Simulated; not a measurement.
CH5BrSi2, SMILES `BrC1[SiH2][SiH2]1`. Total charge 0; spin multiplicity 1.

Z-matrix (Å, degrees):
```
C
Si 1 1.900
Si 1 1.900 2 73.0
Br 1 1.926 2 120.9 3 -116.3
H 1 1.088 2 114.4 3 109.6
H 2 1.479 1 115.1 3 107.7
H 2 1.482 1 116.2 3 -115.5
H 3 1.479 1 115.1 2 -107.8
H 3 1.482 1 116.2 2 115.5
```

Question: What are the harmonic wavenumbers in cm⁻¹ at PBE0-D4/def2-TZVP (finite differences of forces, unscaled)? (Best estimate.)

Answer: Computed: 96, 160, 304, 411, 447, 503, 518, 597, 644, 693, 715, 824, 893, 911, 913, 1114, 2236, 2238, 2265, 2271, 3142.

Question: Is this a minimum?

Answer: Yes, all 21 modes are real.

Question: Give the ideal-gas thermochemistry at 298.15 K and 1 bar (rigid rotor, harmonic oscillator; point group Cs, symmetry number 1).

Answer: Zero-point energy 131.0 kJ/mol; H(298) − E = 150.2 kJ/mol; entropy 341.5 J/(mol·K), of which translation 171.6, rotation 117.3, vibration 52.6; G(298) − E = 48.4 kJ/mol. Modes under 100 cm⁻¹ are hindered rotations or soft bends, so the harmonic entropy is rough.

Question: And at 400, 500, 600, 800 and 1000 K?

Answer: 
| T (K) | H − E (kJ/mol) | S (J/mol/K) | G − E (kJ/mol) |
| --- | --- | --- | --- |
| 400 | 161.8 | 374.8 | 11.9 |
| 500 | 174.8 | 403.8 | -27.1 |
| 600 | 189.1 | 429.7 | -68.8 |
| 800 | 220.1 | 474.3 | -159.3 |
| 1000 | 253.8 | 511.8 | -258.0 |

Wall times of runs on this molecule (9 atoms): PBE0-D4/def2-TZVP relaxation, 33 s; PBE0-D4/def2-TZVP vibrational analysis, 2.4 min. They ran on 4 threads of Arm Neoverse V1. The hosts were shared with other jobs. The program was a development build.
